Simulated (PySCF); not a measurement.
# Identify the compound

The spectra below were simulated for a compound C3H5BN2.

¹H NMR (300 MHz, computed): δ 3.41 (q, J = 6.8 Hz, 2H), 2.26 (br, 3H).

¹³C{¹H} NMR (computed): δ 111.4, 106.0, 8.6.

[PySCF: NMR shieldings at PBE0/pcSseg-1/GIAO; B3LYP/pcJ-1 coupling constants (spin–dipole term only in couplings to heteroatoms); geometry: PBE0-D3(BJ)/def2-SVP; no solvent; rapidly exchanging positions averaged; one computed conformer; non-relativistic]

δ = σ(ref) − σ, references computed at the same level: ¹H and ¹³C against TMS.

What is the structure?

Answers


- 3 carbon signals for 3 carbons: no two carbons are equivalent.
- Carbon types of the structure: 2 × C, 1 × CH2, leaving 3 H on heteroatoms.
- δC 111.4: nitrile carbon; C≡N carbons fall here, among the sp2 signals but without a proton.
- δC 106.0: nitrilium-type carbon.
- δC 8.6: sp3 CH2 α to a nitrile; aliphatic region, no heteroatom directly attached.
- δH 3.41: hydrogen on an sp3 CH2 α to a nitrile.
- δH 2.26: hydrogen on a boron bonded to N.

These data were computed for `[BH3-][N+]#CCC#N`.

The shifts were computed for this structure.

Hydrogens on boron are broadened and split by ¹¹B (spin 3/2, 80 %) and 10B (spin 3). Splittings below 1 Hz are ignored in the labels, and close J values are merged. Shifts are as computed. Against solution values, carbons near 30 ppm lie about +2 ppm off and those near 130 ppm about +5 ppm. Of 1211 compounds with measured shifts, 218 miss one by over three times the rms of a fit or turn the order of signals round; such compounds aren't used in these exercises.

Wall-clock times with 11 atoms in the input: PBE0/pcSseg-1 NMR shielding, 7.1 s; B3LYP/pcJ-1 indirect spin-spin coupling, 18 s. They ran on one thread (processor not recorded). The times give a sense of scale, and aren't a controlled comparison.
